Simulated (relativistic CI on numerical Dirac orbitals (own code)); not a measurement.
## Pa4+: 4f photoemission

Computed with this model: Dirac-Coulomb-Breit CI, orbitals from a KLI potential per configuration, model QED, valence Slater integrals scaled by 0.7, multiplet model of photoemission in the sudden approximation; configurations [Rn] 5f → [Xe] 4f13 5d10 5f 6s2 6p6; 300 K; Lorentzian 0.5 eV and Gaussian 0.6 eV FWHM. Energies are those of the free ion, without screening or charge transfer. The energies are binding energies and can lie tens of eV above those of solids. S is read from ⟨S²⟩ = S(S + 1).

Computed curve for free ion, scaled to 100 at the maximum (points under 2 are left out and the grid is thinned):

(Energy (eV), Intensity): (400.8, 2.1), (401.1, 2.7), (401.4, 3.7), (401.7, 5.3), (402.0, 8.8), (402.3, 16.4), (402.6, 30.0), (403.0, 62.9), (403.3, 87.7), (403.6, 98.5), (403.9, 96.3), (404.2, 67.5), (404.5, 34.3), (404.8, 17.2), (405.1, 9.6), (405.4, 5.9), (405.7, 4.1), (406.0, 3.1), (406.3, 2.4), (406.6, 2.1), (407.3, 2.1), (411.0, 2.1), (411.3, 2.7), (411.6, 3.7), (411.9, 5.6), (412.2, 10.0), (412.5, 20.8), (412.8, 39.9), (413.1, 56.4), (413.4, 64.8), (413.7, 73.6), (414.0, 63.7), (414.3, 36.0), (414.7, 13.0), (415.0, 7.1), (415.3, 4.4), (415.6, 3.0), (415.9, 2.2), (422.1, 2.4), (422.4, 2.2)

The ground state has S = 0.50, and the centroid lies at 407.91 eV.
